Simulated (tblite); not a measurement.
Species: C₅H₁₃NO₂Si₂.
Cartesian coordinates in Å at the GFN2-xTB level; atoms count from 1:
```
atom  x, y, z in Å
N1    -3.6539    0.3727   -0.1963
C2    -2.3061    0.3066   -0.1401
O3    -1.6323    1.3209   -0.1258
C4    -1.7145   -1.0719   -0.0921
C5    -0.5433   -1.1861   -1.0842
C6     0.4134   -0.7893    0.0515
Si7    0.8580    1.0677    0.0650
O8     2.4945    1.0768    0.1782
Si9    4.0743    1.1125    0.4507
C10   -0.6891   -1.1696    1.0526
H11   -4.0928    1.2788   -0.2296
H12   -4.2342   -0.4460   -0.2224
H13   -2.4869   -1.8426   -0.1385
H14   -0.4043   -2.2117   -1.4248
H15   -0.5903   -0.5228   -1.9455
H16    1.3140   -1.4009    0.1177
H17    0.4476    1.7438    1.2889
H18    0.6481    1.7150   -1.2228
H19    4.3123    0.6885    1.8323
H20    4.6973    0.1850   -0.4962
H21    4.5346    2.4839    0.2337
H22   -0.8524   -0.4943    1.8904
H23   -0.5986   -2.1901    1.4242
```

Level: GFN2-xTB in tblite, geometry and Hessian alike; calculated harmonic values, unscaled, isolated species. Against measured fundamentals such values can be off by several per cent, at times by over 20. Modes of hydrogen on silicon can be 10 to 20 % off. One conformer, not necessarily the lowest. The optimisation stopped once no atom felt more than 0.01 eV/Å.

Lowest wavenumbers of the output (negative numbers stand for imaginary wavenumbers):
```
mode    cm-1
  1     -24.5
  2      -6.2
  3      17.4
  4      28.1
  5      91.7
  6     130.6
  7     167.5
  8     209.1
  9     240.7
 10     287.0
 11     319.4
 12     332.6
 13     388.4
 14     515.3
 15     545.7
```

Question: Is this structure a minimum?

Answer: Not by this Hessian. 1 mode is imaginary beyond 20i (24i cm⁻¹), and 1 more slightly so (6.2i). The curvature is small, so loose convergence or finite differences may be the whole cause.

Question: Which atoms move in the imaginary modes?

Answer: 24i: Si9 (oxygen-bound silicon) 33 %, O8 (siloxane oxygen) 27 %; 6i: H21 (Si–H hydrogen) 30 %, H19 (Si–H hydrogen) 20 %, O8 (siloxane oxygen) 17 %, H20 (Si–H hydrogen) 16 %. These are shares of the mass-weighted motion.

Question: What is the remedy?

Answer: Step along such a mode in both directions, optimise again with tighter thresholds and repeat the frequencies. The zero-point energy of this point (106.9 kcal/mol) counts the 61 real modes alone, and thermal corrections from it aren't those of a minimum.

The GFN2-xTB harmonic vibrations run behind this (23 atoms in its input) took 2.3 s on one thread of Arm Neoverse N1, with a peak memory of 0.19 GiB. The host was shared with other jobs, which can slow a run.
